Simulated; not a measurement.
A set of 12 reactions (redistribution), with CCSD(T)/CBS values in kJ/mol:

| reaction | ΔE |
| --- | --- |
| `[CH3][Al]([CH3])[NH2]` + `BC(=N)F` → `[CH3][Al]([NH2])[C](=N)F` + `BC` | -18.2 |
| `[OH][Zn][SiH3]` + `CS[AsH2]` → `C[S][Zn][OH]` + `[SiH3][AsH2]` | -62.1 |
| `OC([SiH3])[TeH]` + `Cl[CH2][SnH3]` → `ClC[TeH]` + `O[CH]([SiH3])[SnH3]` | 21.1 |
| `[Cl][GeH2][SeH]` + `C#CB[SiH2]C` → `C#CB[SiH2][SeH]` + `[CH3][GeH2][Cl]` | -14.1 |
| `CC[O][GaH2]` + `BOC[SiH](F)F` → `[BH2][GaH][O]CC` + `OC[SiH](F)F` | 155.7 |
| `[NH2][In]([NH2])[SH]` + `[OH][GaH][Cl]` → `[NH2][In]([NH2])[OH]` + `[SH][GaH][Cl]` | 34.1 |
| `C[SiH](Cl)S[SiH2]Cl` + `C[SiH2]O[SiH2]Cl` → `Cl[SiH2]O[SiH2]Cl` + `C[SiH2]S[SiH](C)Cl` | -8.4 |
| `B[SiH2][B](O)[AlH2]` + `CB[SiH2]C` → `B[SiH2]BO` + `C[SiH2][B](C)[AlH2]` | -18.7 |
| `[SiH3][SiH](S)[AsH2]` + `F[SiH]1CO1` → `[AsH2][SiH]1CO1` + `F[SiH]([SiH3])S` | 14.9 |
| `O/C=N/[SiH2]Cl` + `C=CCN[SiH3]` → `C=CCN[SiH2]Cl` + `O/C=N/[SiH3]` | -5.7 |
| `C[Se][SiH3]` + `CO[SiH2]S` → `CO[SiH2][Se]C` + `[SiH3]S` | -2.7 |
| `[OH][Ge]([Cl])([Cl])[Cl]` + `CNB[SiH3]` → `[SiH3][Ge]([Cl])([Cl])[Cl]` + `CNBO` | -118.5 |

Program: an electronic-structure code. Geometries: PBE0-D4/def2-TZVP. ΔE: electronic, gas phase. CBS: MP2 limit from def2 TZ/QZ plus the TZ coupled-cluster correction, frozen cores. This one scheme is used for every species. Double bonds are as drawn, so ΔE can hold a change between cis and trans. Functionals use def2-TZVPP. B3LYP here is the variant with VWN-RPA as its local correlation; programs differ in this. Elements past krypton have def2 core potentials. For As, Ga, Ge, In, Se, Sn, Te outer-core shells are correlated without core-valence functions, which leaves a few kJ/mol of doubt a bond. Scalar relativity is left out up to krypton. Each species was taken in one conformer, which may not be the lowest. Close contacts that the SMILES don't draw, and that count in the energies: Se···B 2.28 Å in `C#CB[SiH2][SeH]`.

Q: Give the mean, mean absolute and largest difference (level minus CCSD(T)/CBS, kJ/mol) for: PBE-D4, r2SCAN-D4, B3LYP-D4, ωB97X-V, ωB97M-V, B2PLYP, PBE0, B3LYP, HF/def2-TZVPP, CCSD/def2-TZVPP, CCSD(T)/def2-TZVPP, SCS-MP2/def2-QZVPP, HF/CBS(def2), CCSD/CBS(def2). (Estimate.)

A: the program gave:
| level | mean | mean absolute | largest |
| --- | --- | --- | --- |
| PBE-D4 | 1.3 | 5.0 | 19.8 |
| r2SCAN-D4 | 2.4 | 3.4 | 16.1 |
| B3LYP-D4 | 2.2 | 4.4 | 12.6 |
| ωB97X-V | 1.2 | 3.1 | 9.8 |
| ωB97M-V | 1.4 | 3.0 | 7.8 |
| B2PLYP | 2.0 | 3.2 | 9.4 |
| PBE0 | 1.2 | 3.2 | 9.9 |
| B3LYP | 2.5 | 5.3 | 18.3 |
| HF/def2-TZVPP | 4.1 | 9.9 | 56.7 |
| CCSD/def2-TZVPP | 1.3 | 2.5 | 7.9 |
| CCSD(T)/def2-TZVPP | 1.3 | 1.8 | 6.4 |
| SCS-MP2/def2-QZVPP | 0.5 | 2.1 | -7.7 |
| HF/CBS(def2) | 4.3 | 10.2 | 57.8 |
| CCSD/CBS(def2) | 0.0 | 1.9 | 8.5 |

The largest T1 diagnostic in the set is 0.020, for `B[SiH2][B](O)[AlH2]` (customary mark 0.02).

CCSD(T)/CBS is a level of theory with its own doubt, and the functionals carry their triple-zeta basis error, so these figures describe this set and don't rank the functionals.

Wall times of runs on species here (5 to 15 atoms): PBE-D4/def2-TZVPP single point (48 runs), 1 to 23 s each on 2 to 4 threads, plus one NVIDIA H100 GPU for 5 of the runs; B3LYP-D4/def2-TZVPP single point (48 runs), 1.5 to 17 s each on 2 to 4 threads, plus one NVIDIA H100 GPU for 5 of the runs; wB97X-V/def2-TZVPP single point (48 runs), 2.8 to 25 s each on 2 to 4 threads, plus one NVIDIA H100 GPU for 5 of the runs; wB97M-V/def2-TZVPP single point (48 runs), 3.6 to 34 s each on 2 to 4 threads, plus one NVIDIA H100 GPU for 5 of the runs; PBE0-D4/def2-TZVP relaxation (48 runs), 5.5 s to 3.2 min each on 2 to 4 threads, plus one NVIDIA H100 GPU for 6 of the runs; PBE0-D4/def2-TZVP vibrational analysis (31 runs), 28 s to 7.2 min each on 2 to 4 threads, plus one NVIDIA H100 GPU for one of the runs. They ran on various AMD EPYC, Arm Neoverse and Intel Xeon processors (where recorded). Some hosts and some GPUs were shared with other jobs. The program was a development build.
